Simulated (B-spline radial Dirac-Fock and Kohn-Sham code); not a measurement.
**Form factor and incoherent scattering function of U²²⁺**

System: U²²⁺, configuration [Xe] 4f14 5d2.

These are calculated numbers from a radial B-spline solver; the model is configuration-average Dirac-Fock orbitals. f₀ is the Fourier transform of the spherical electron density, S the Waller-Hartree incoherent function, and s = sin θ/λ. The electron scattering factor follows from the Mott-Bethe formula f_e = 0.023934 Å⁻¹·(Z − f₀)/s².

```
s (Å⁻¹)      f₀       S  f_e (Å)
      0  70.000   0.000        –
   0.05  69.808   0.164  212.456
   0.06  69.724   0.236  148.098
   0.08  69.511   0.417   84.102
    0.1  69.239   0.646   54.476
   0.13  68.724   1.076   32.964
   0.16  68.085   1.599   22.358
   0.21  66.768   2.649   13.694
   0.26  65.170   3.874    9.499
   0.33  62.551   5.777    6.472
   0.42  58.732   8.372    4.514
   0.53  53.758  11.554    3.258
   0.68  47.128  15.727    2.323
   0.86  40.147  20.351    1.678
   1.09  33.052  25.396    1.187
   1.37  26.564  30.347    0.834
   1.74  20.531  35.852    0.565
   2.21  16.016  41.878    0.372
    2.8  13.044  47.968    0.241
   3.54  10.306  53.180    0.156
   4.49   7.414  57.398    0.100
   5.69   5.424  60.878    0.064
   7.21   4.359  63.691    0.040
```

f₀ starts at the number of electrons, 70, and has fallen to half at s ≈ 1.03 Å⁻¹. The sum of ⟨r²⟩ over the electrons is 10.44 bohr². For an ion f_e diverges as s goes to zero, because of the net charge.
